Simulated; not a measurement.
Species: Ac3+. Configuration: [Rn]. Method: scalar-relativistic Kohn-Sham, r2SCAN, spin-unpolarised, spherical densities, finite nucleus; meta-GGA in the generalised Kohn-Sham scheme; Fermi nuclear charge, rms radius 5.6697 fm; computed with a radial shooting solver on a logarithmic mesh with Libxc functionals.

Local quantities along the radius. ELF = 1/(1 + alpha^2) is the electron localisation function; alpha = (tau - tau_W)/tau_unif compares the Pauli kinetic energy density with that of the uniform gas; -r V(r) is the screened charge that the Kohn-Sham potential presents (atomic units); s = |grad rho|/(2 (3 pi^2)^(1/3) rho^(4/3)) is the reduced gradient; 4 pi r^2 rho is in e/bohr. tau is taken from the large components.

| r (bohr) | ELF | alpha | -r V(r) | s | 4 pi r^2 rho |
|---|---|---|---|---|---|
| 0.0005645 | 1.000 | 0.01819 | 88.72 | 1.263 | 8.365 |
| 0.000759 | 1.000 | 0.01961 | 88.60 | 1.068 | 12.72 |
| 0.00102 | 1.000 | 0.02170 | 88.44 | 0.9173 | 19.08 |
| 0.001361 | 0.999 | 0.02470 | 88.23 | 0.8070 | 27.85 |
| 0.00183 | 0.999 | 0.02937 | 87.94 | 0.7253 | 40.16 |
| 0.00246 | 0.999 | 0.03681 | 87.55 | 0.6714 | 56.22 |
| 0.003308 | 0.998 | 0.04930 | 87.04 | 0.6425 | 75.65 |
| 0.004447 | 0.995 | 0.07188 | 86.37 | 0.6372 | 96.60 |
| 0.005979 | 0.987 | 0.1164 | 85.49 | 0.6552 | 115.2 |
| 0.007975 | 0.958 | 0.2097 | 84.39 | 0.6927 | 126.0 |
| 0.01072 | 0.844 | 0.4306 | 82.95 | 0.7354 | 125.6 |
| 0.01441 | 0.553 | 0.8987 | 81.00 | 0.7192 | 116.7 |
| 0.01938 | 0.341 | 1.391 | 78.66 | 0.5407 | 112.6 |
| 0.02606 | 0.434 | 1.141 | 75.80 | 0.3184 | 129.1 |
| 0.03503 | 0.681 | 0.6851 | 72.39 | 0.2960 | 160.6 |
| 0.04672 | 0.732 | 0.6050 | 68.28 | 0.4036 | 172.5 |
| 0.06282 | 0.495 | 1.010 | 63.24 | 0.4731 | 149.3 |
| 0.08446 | 0.365 | 1.319 | 57.45 | 0.2782 | 138.0 |
| 0.1136 | 0.642 | 0.7471 | 51.35 | 0.2297 | 162.8 |
| 0.1527 | 0.651 | 0.7319 | 44.44 | 0.4210 | 146.3 |
| 0.2053 | 0.302 | 1.521 | 37.05 | 0.3625 | 100.4 |
| 0.2738 | 0.570 | 0.8683 | 30.38 | 0.1575 | 111.8 |
| 0.3681 | 0.702 | 0.6515 | 23.70 | 0.3836 | 103.4 |
| 0.4948 | 0.373 | 1.297 | 17.84 | 0.5536 | 53.43 |
| 0.6653 | 0.484 | 1.032 | 13.46 | 0.3293 | 36.05 |
| 0.8945 | 0.638 | 0.7524 | 9.874 | 0.5080 | 26.37 |
| 1.193 | 0.368 | 1.309 | 7.169 | 0.6374 | 13.50 |
| 1.604 | 0.557 | 0.8925 | 5.540 | 0.5522 | 8.140 |
| 2.157 | 0.775 | 0.5395 | 4.525 | 0.9399 | 4.263 |
| 2.899 | 0.545 | 0.9131 | 3.796 | 2.133 | 1.066 |
| 3.898 | 0.067 | 3.724 | 3.044 | 6.328 | 0.09598 |
| 5.241 | 0.001 | 35.56 | 3.080 | 27.45 | 0.002400 |

On this mesh the ELF has minima near r = 0.019, 0.084, 0.21, 0.57, 1.2 bohr, which separate the shells, and maxima near 0.040 (0.74), 0.13 (0.71), 0.32 (0.71), 0.77 (0.64), 2.2 (0.77).

Run time: the calculation behind this took 0.14 s of wall time on one thread (processor not recorded).
